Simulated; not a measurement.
Species: C2H4OSi, SMILES `C=[SiH]C=O` (charge 0, multiplicity 1).

### Question
Give a relaxed geometry from PBE0-D3(BJ)/def2-TZVP run with an electronic-structure code.

### Answer
Several could match; the one computed here: the end point of this relaxation (other conformers can exist; outside a Z-matrix the atoms follow the SMILES, hydrogens last).
Z-matrix (Å, degrees):
```
Si
C 1 1.7023
H 2 1.0834 1 123.08
H 2 1.0842 3 116.05 1 -179.99
H 1 1.4815 2 124.00 3 0.03
C 1 1.9106 5 115.44 2 -179.95
O 6 1.2037 1 121.91 5 -179.89
H 6 1.1152 7 120.03 1 179.97
```
